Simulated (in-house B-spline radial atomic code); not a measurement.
Inner levels of astatine as electrons are removed. A shift is the extra binding of the orbital against the neutral atom ([Xe] 4f14 5d10 6s2 6p1/2(2) 6p3/2(3)). The density at the nucleus is averaged over the nuclear charge. Computed with a B-spline radial code for spherical atoms: Dirac-Hartree-Fock, jj configuration that fills j = l - 1/2 first, finite nuclei.

A number in brackets counts the electrons of a j subshell.

```json
{"ion": "At22+", "configuration": "[Kr] 4d10 4f14 5s2 5p1/2(1)", "shift of 4d5/2 (eV)": "512.55", "shift of 4p1/2 (eV)": "515.74", "shift of 4f7/2 (eV)": "513.17", "radius of 4d5/2 (bohr)": "0.40405", "radius of 4p1/2 (bohr)": "0.36179", "radius of 4f7/2 (bohr)": "0.40347", "Σ<r²> (bohr²)": "8.1491", "change of density at nucleus (bohr⁻³)": "1249.84"}
{"ion": "At23+", "configuration": "[Kr] 4d10 4f14 5s2", "shift of 4d5/2 (eV)": "548.68", "shift of 4p1/2 (eV)": "551.21", "shift of 4f7/2 (eV)": "549.29", "radius of 4d5/2 (bohr)": "0.40327", "radius of 4p1/2 (bohr)": "0.36165", "radius of 4f7/2 (bohr)": "0.40192", "Σ<r²> (bohr²)": "7.4676", "change of density at nucleus (bohr⁻³)": "1178.44"}
{"ion": "At24+", "configuration": "[Kr] 4d10 4f14 5s1", "shift of 4d5/2 (eV)": "585.84", "shift of 4p1/2 (eV)": "588.66", "shift of 4f7/2 (eV)": "586.51", "radius of 4d5/2 (bohr)": "0.40234", "radius of 4p1/2 (bohr)": "0.3613", "radius of 4f7/2 (bohr)": "0.40019", "Σ<r²> (bohr²)": "6.8384", "change of density at nucleus (bohr⁻³)": "-2185.67"}
{"ion": "At25+", "configuration": "[Kr] 4d10 4f14", "shift of 4d5/2 (eV)": "623.44", "shift of 4p1/2 (eV)": "626.57", "shift of 4f7/2 (eV)": "624.19", "radius of 4d5/2 (bohr)": "0.4014", "radius of 4p1/2 (bohr)": "0.36094", "radius of 4f7/2 (bohr)": "0.39846", "Σ<r²> (bohr²)": "6.2266", "change of density at nucleus (bohr⁻³)": "-5688.4"}
{"ion": "At26+", "configuration": "[Kr] 4d10 4f5/2(6) 4f7/2(7)", "shift of 4d5/2 (eV)": "?", "shift of 4p1/2 (eV)": "?", "shift of 4f7/2 (eV)": "?", "radius of 4d5/2 (bohr)": "?", "radius of 4p1/2 (bohr)": "?", "radius of 4f7/2 (bohr)": "?", "Σ<r²> (bohr²)": "?", "change of density at nucleus (bohr⁻³)": "?"}
{"ion": "At27+", "configuration": "[Kr] 4d10 4f5/2(6) 4f7/2(6)", "shift of 4d5/2 (eV)": "725.09", "shift of 4p1/2 (eV)": "736.54", "shift of 4f7/2 (eV)": "730.67", "radius of 4d5/2 (bohr)": "0.39592", "radius of 4p1/2 (bohr)": "0.35803", "radius of 4f7/2 (bohr)": "0.38801", "Σ<r²> (bohr²)": "5.6597", "change of density at nucleus (bohr⁻³)": "-5236.2"}
{"ion": "At28+", "configuration": "[Kr] 4d10 4f5/2(6) 4f7/2(5)", "shift of 4d5/2 (eV)": "777.32", "shift of 4p1/2 (eV)": "793.01", "shift of 4f7/2 (eV)": "785.58", "radius of 4d5/2 (bohr)": "0.39319", "radius of 4p1/2 (bohr)": "0.35653", "radius of 4f7/2 (bohr)": "0.38307", "Σ<r²> (bohr²)": "5.3964", "change of density at nucleus (bohr⁻³)": "-4989.54"}
{"ion": "At29+", "configuration": "[Kr] 4d10 4f5/2(6) 4f7/2(4)", "shift of 4d5/2 (eV)": "?", "shift of 4p1/2 (eV)": "?", "shift of 4f7/2 (eV)": "?", "radius of 4d5/2 (bohr)": "?", "radius of 4p1/2 (bohr)": "?", "radius of 4f7/2 (bohr)": "?", "Σ<r²> (bohr²)": "?", "change of density at nucleus (bohr⁻³)": "?"}
{"ion": "At30+", "configuration": "[Kr] 4d10 4f5/2(6) 4f7/2(3)", "shift of 4d5/2 (eV)": "884.54", "shift of 4p1/2 (eV)": "908.84", "shift of 4f7/2 (eV)": "898.69", "radius of 4d5/2 (bohr)": "0.38774", "radius of 4p1/2 (bohr)": "0.35343", "radius of 4f7/2 (bohr)": "0.3737", "Σ<r²> (bohr²)": "4.9053", "change of density at nucleus (bohr⁻³)": "-4455.24"}
```

(1) Fill in the row of At26+.

(2) Fill in the row of At29+.

Results:

(1) shift of 4d5/2 (eV): 673.79; shift of 4p1/2 (eV): 681.05; shift of 4f7/2 (eV): 676.87; radius of 4d5/2 (bohr): 0.39866; radius of 4p1/2 (bohr): 0.3595; radius of 4f7/2 (bohr): 0.39314; Σ<r²> (bohr²): 5.936; change of density at nucleus (bohr⁻³): -5469.22.

(2) shift of 4d5/2 (eV): 830.48; shift of 4p1/2 (eV): 850.45; shift of 4f7/2 (eV): 841.59; radius of 4d5/2 (bohr): 0.39046; radius of 4p1/2 (bohr): 0.35499; radius of 4f7/2 (bohr): 0.37831; Σ<r²> (bohr²): 5.1452; change of density at nucleus (bohr⁻³): -4729.28.

Cost: 10 timed runs behind this took 0.61 to 1.5 s of wall time each (median 0.93 s), on one thread (processor not recorded).
